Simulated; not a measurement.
A made-up structure of C₂H₄BSi (charge -1), closed shell:

```csv
atom,x (Å),y (Å),z (Å)
B1,1.2394,-0.1675,1.5960
C2,0.3395,-0.8576,0.7955
Si3,0.3642,0.8399,0.0765
C4,-0.5726,-0.8133,-0.3441
H5,1.1888,1.2892,-1.0918
H6,1.5661,-0.2176,2.6975
H7,-0.2973,-1.3567,-1.2541
H8,-1.6493,-0.8706,-0.1531
```

It is relaxed with PBE-D4/def2-SVPD and then PBE0-D4/def2-TZVPD. Atoms count as bonded within 1.22 times the sum of their covalent radii (H–H: 0.88 Å). The end point is not checked to be a true minimum.

Task: Does its bonding change? (Judge from chemistry; the calculation decides.)

Result: Computed: No: no bond forms or breaks.

Where it ends: The first stage lowers the energy by 1.09 eV in 10 steps. It ends as C₂H₄BSi ([BH]1[C]2[CH2][SiH]12), total charge -1:
```
8
angstrom
B 1.0664 -0.2286 1.6530
C 0.3527 -0.9470 0.7353
Si 0.1810 0.9970 0.1269
C -0.5558 -0.8120 -0.3418
H 1.2771 1.0041 -0.9830
H 1.7487 -0.0756 2.6106
H -0.2681 -1.1721 -1.3334
H -1.6233 -0.9202 -0.1451
```

Labels in which every atom is bracketed show which atoms are joined, not bond orders.

For scale, one of the runs: PBE0-D4/def2-TZVPD relaxation, 190 basis functions, launched by `dft run in.yaml --threads 2 --pin off --events-out ev --progress --plain --max-ram 4352MiB`. Hardware: 2 CPU threads of an Intel Xeon 6975P-C, shared host. Wall time about 20 s.
